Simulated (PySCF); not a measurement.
Correlation energy of Th⁷⁹⁺ (thorium, charge +79)

[Ne] 3s1, 2S determinant. Calculation: PySCF 2.14, in an uncontracted even-tempered set (16 s from 28 bohr⁻², ratio 2.5; 12 p from 37 bohr⁻², ratio 2.5; 4 d from 130 bohr⁻², ratio 2.7; 4 f from 200 bohr⁻², ratio 2.7); scalar relativity by spin-free X2C-1e. Frozen: 1s2; 9 electrons correlated; the 16 highest virtual orbitals of each spin left out.

```tsv
level	correlation energy (mhartree)
CCSD	-381.66
(T)	-0.04
CCSD(T)	-381.70
```

Diagnostics: T1 = 2.5e-05, D1 = 0.0001, largest double amplitude 0.001.

Cost of the coupled-cluster step: of the order of 15 core-seconds, for 9 correlated electrons.

Iterations:

```
CC2 = 0
CCSD nocc = (np.int64(5), np.int64(4)), nmo = (83, 83)
frozen orbitals [[0, 84, 85, 86, 87, 88, 89, 90, 91, 92, 93, 94, 95, 96, 97, 98, 99], [0, 84, 85, 86, 87, 88, 89, 90, 91, 92, 93, 94, 95, 96, 97, 98, 99]]
max_cycle = 100
direct = 0
conv_tol = 1e-08
conv_tol_normt = 1e-06
diis_space = 8
diis_start_cycle = 0
Init t2, MP2 energy = -0.381055103699285
Init E_corr(UCCSD) = -0.381055103699285
cycle = 1  E_corr(UCCSD) = -0.38163819012292  dE = -0.000583086424  norm(t1,t2) = 0.000141161
cycle = 2  E_corr(UCCSD) = -0.381658652876583  dE = -2.04627537e-05  norm(t1,t2) = 3.24735e-06
cycle = 3  E_corr(UCCSD) = -0.381658875034663  dE = -2.2215808e-07  norm(t1,t2) = 9.97191e-08
cycle = 4  E_corr(UCCSD) = -0.381658875201786  dE = -1.67123093e-10  norm(t1,t2) = 4.06658e-10
UCCSD converged
E(UCCSD) = -17633.99826973281  E_corr = -0.3816588752017857
UCCSD(T) correction = -4.07687988979367e-05
```

At this charge the one-electron X2C treatment keeps the bare 1/r₁₂, with no two-electron picture change or Breit term. The effect here is smaller than on the frozen 1s shell; and a scalar Hamiltonian misses the large spin-orbit splitting of the p shells, which matters for ns² → np² pairs.
